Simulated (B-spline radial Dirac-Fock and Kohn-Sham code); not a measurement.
# Pu⁴¹⁺: scattering cross sections and density moments

System: the Pu⁴¹⁺ ion in the configuration [Kr] 4d10 4f7.

Calculated with a B-spline atomic structure program, using Dirac-Fock densities.

- Sum of ⟨r⟩: 10.78 bohr
- Sum of ⟨r²⟩: 3.242 bohr²
- Sum of ⟨1/r⟩: 757.25 per bohr
- Langevin diamagnetic susceptibility: -2.57 × 10⁻⁶ cm³/mol
- Lamb shielding (α²/3)Σ⟨1/r⟩: 13440 ppm

Coherent scattering is the Thomson cross section weighted by f₀², without anomalous dispersion; incoherent scattering is Klein-Nishina weighted by S. The Lamb formula is the non-relativistic shielding expression. Electron correlation is left out. A dash stands where the photon energy is too low for the approximation behind that column; near and below the binding energies the other columns are rough too.

| hν (keV) | coherent (b) | incoherent (b) | incoherent per electron (b) |
| --- | --- | --- | --- |
| 2 | 1847 | – | – |
| 8.0478 | 1565 | – | – |
| 10 | 1435 | – | – |
| 17.4793 | 966.1 | 6.514 | 0.123 |
| 20 | 843.7 | 7.594 | 0.143 |
| 100 | 92.82 | 18.87 | 0.356 |
| 200 | 28.51 | 18.53 | 0.350 |
| 500 | 5.396 | 14.56 | 0.275 |

Incoherent scattering overtakes coherent scattering between 200 and 500 keV.
